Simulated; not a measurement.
Valence configurations of the seaborgium ion Sg3+ (all share [Rn]). Calculated with a radial shooting solver on a logarithmic mesh with Libxc functionals: scalar-relativistic Kohn-Sham, PBE, spin-polarised, spherical densities, point nucleus; open shells are filled with parallel spins first (spin-orbit coupling, left out, can overturn this in heavy ions). Energies are relative to 5f14 6d3; eigenvalues in eV for spin up.

5f14 6d3: E (eV) 0.000; moment (Bohr magnetons) 3; e(5f) -57.733; e(6d) -30.032
5f14 6d2.5 7s0.5: E (eV) -0.313; moment (Bohr magnetons) 3; e(5f) -58.803; e(6d) -30.709; e(7s) -31.271
5f14 6d1 7p2: E (eV) 20.848; moment (Bohr magnetons) 3; e(5f) -65.778; e(6d) -35.300; e(7p) -23.989
5f13 6d2.5 7s1.5: E (eV) 30.950; moment (Bohr magnetons) 4; e(5f) -67.437; e(6d) -33.849; e(7s) -33.128
5f12 6d3.5 7s1.5: E (eV) 65.340; moment (Bohr magnetons) 6; e(5f) -73.916; e(6d) -35.767; e(7s) -34.109
5f12 6d3 7p2: E (eV) 88.488; moment (Bohr magnetons) 7; e(5f) -78.748; e(6d) -39.412; e(7p) -24.980
5f14 6d2 7p1: E (eV) 9.963; moment (Bohr magnetons) 3; e(5f) -61.761; e(6d) -32.742; e(7p) -22.293
5f13.5 6d2 7s1.5: E (eV) 15.117; moment (Bohr magnetons) 3; e(5f) -64.206; e(6d) -32.854; e(7s) -32.593
5f12 6d2.5 7s1.5 7p1: E (eV) 79.109; moment (Bohr magnetons) 6; e(5f) -78.170; e(6d) -38.639; e(7p) -24.290; e(7s) -36.275
5f14 6d0.5 7s1.5 7p1: E (eV) 10.992; moment (Bohr magnetons) 2; e(5f) -65.071; e(6d) -34.497; e(7p) -23.246; e(7s) -34.133

NIST lists [Rn] 5f14 6d3 as the ground configuration; this level of theory puts 5f14 6d2.5 7s0.5 lower, by 0.313 eV. The energies are those of spherical high-spin densities, not of single terms.

Time and hardware: 10 timed runs behind this needed 0.39 to 0.49 s of wall time each (median 0.42 s), on one thread (processor not recorded).
